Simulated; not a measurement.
Program: an electronic-structure code. Geometries: PBE0-D4/def2-TZVP. ΔE: electronic, gas phase. CCSD(T)/CBS is the MP2 limit (def2-TZVPP, def2-QZVPP) plus CCSD(T) − MP2 in def2-TZVPP, frozen cores. DFT in def2-TZVPP. B3LYP here is the variant with VWN-RPA as its local correlation; programs differ in this. Each species was taken in one conformer, which may not be the lowest.

Reaction (formal exchange of groups at a C–C bond): `CC[C@@H](C)[C@H](C)CC` + `N[SiH](N)Cl` → `CC[Si](N)(N)Cl` + `CCC(C)CC`

Problem. Is it downhill or uphill in electronic energy at CCSD(T)/CBS, and by how much? (Best estimate.)

Solution. The program gave: Downhill: ΔE = -37.3 kJ/mol.

Problem. What do these levels give: PBE-D4, PBE0-D4, ωB97M-V, PBE, r2SCAN, PBE0, B3LYP, MP2/def2-TZVPP, CCSD/def2-TZVPP, HF/def2-QZVPP, MP2/def2-QZVPP, MP2/CBS(def2)? (Estimate.)

Solution. The program gave: PBE-D4 -43.2, PBE0-D4 -42.7, ωB97M-V -40.9, PBE -44.6, r2SCAN -43.8, PBE0 -43.9, B3LYP -45.4, MP2/def2-TZVPP -35.8, CCSD/def2-TZVPP -37.2, HF/def2-QZVPP -43.3, MP2/def2-QZVPP -36.4, MP2/CBS(def2) -37.1 kJ/mol.

Largest T1 diagnostic among the species: 0.009.

In def2-TZVPP, CCSD(T) changes the Hartree–Fock value by +7.7 kJ/mol (the triples alone add +1.1 kJ/mol) and MP2 changes it by +7.9 kJ/mol.

Wall-clock times of runs on species here (9 to 26 atoms): PBE-D4/def2-TZVPP single point (4 runs), 2.5 to 5.5 s each on 2 to 6 threads, plus one NVIDIA H100 GPU for 3 of the runs; PBE0-D4/def2-TZVP vibrational analysis, 2.4 min on 2 threads. The processor was AMD EPYC 7R13 (where recorded). Some hosts and some GPUs were shared with other jobs. The program was a development build.
